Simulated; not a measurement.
Reactions of `C[CH2][In]([OH])[Cl]`.

Computed with an electronic-structure code on PBE0-D4/def2-TZVP structures; ΔE is electronic, products minus reactants. CCSD(T)/CBS adds triple-zeta CCSD(T) − MP2 to the extrapolated MP2 energy (def2 sets, frozen cores). This one scheme is used for every species, atoms too. Open shells (•) are unrestricted, without spin–orbit coupling. Spin–orbit coupling would lower the free atoms: a little for C, Cl, O; strongly for In. def2 core potentials past Kr. For Ge, In outer-core shells are correlated without core-valence functions, so the limit isn't a true one: a few kJ/mol of doubt a bond, and 10 to 20 or more in all where bonds break to atoms. Scalar relativity is left out up to krypton. One conformer a species, not always the lowest.

(1) Order these by ΔE at CCSD(T)/CBS, lowest first. (Best estimate.)
A. `C[CH2][In]([OH])[Cl]` + `Cl[SiH2][NH][GeH3]` → `CC[N]([GeH3])[SiH2]Cl` + `[OH][InH][Cl]`
B. `C[CH2][In]([OH])[Cl]` + H₂ → `[OH][InH][Cl]` + ethane
C. `C[CH2][In]([OH])[Cl]` → `C[CH2][In][Cl]`• + `[OH]`•
D. `C[CH2][In]([OH])[Cl]` → `[OH][InH][Cl]` + ethylene
E. `C[CH2][In]([OH])[Cl]` + H₂S → `C[CH2][In]([OH])[SH]` + HCl
F. `C[CH2][In]([OH])[Cl]` → 2 C• + Cl• + 6 H• + In• + O•
G. `C[CH2][In]([OH])[Cl]` + H₂O → `C[CH2][In]([OH])[OH]` + HCl
H. `C[CH2][In]([OH])[Cl]` + silanol → `[OH][In]([Cl])[O][SiH3]` + ethane

Largest T1 diagnostic: 0.016, for `C[CH2][In][Cl]`•.

Answers

(1) H (-52.3 kJ/mol), B (-40.2 kJ/mol), E (+28.7 kJ/mol), A (+47.5 kJ/mol), G (+92.0 kJ/mol), D (+125.1 kJ/mol), C (+380.2 kJ/mol), F (+3861.9 kJ/mol).

Wall times of runs on species here (2 to 16 atoms): PBE0-D4/def2-TZVP relaxation (16 runs), 0.15 s to 3.7 min each on 2 to 4 threads, plus one NVIDIA H100 GPU for 3 of the runs; PBE0-D4/def2-TZVP vibrational analysis (14 runs), 0.15 s to 4.5 min each on 2 to 4 threads, plus one NVIDIA H100 GPU for one of the runs. They ran on various AMD EPYC and Arm Neoverse processors (where recorded). Some hosts and some GPUs were shared, and the program was a development build.
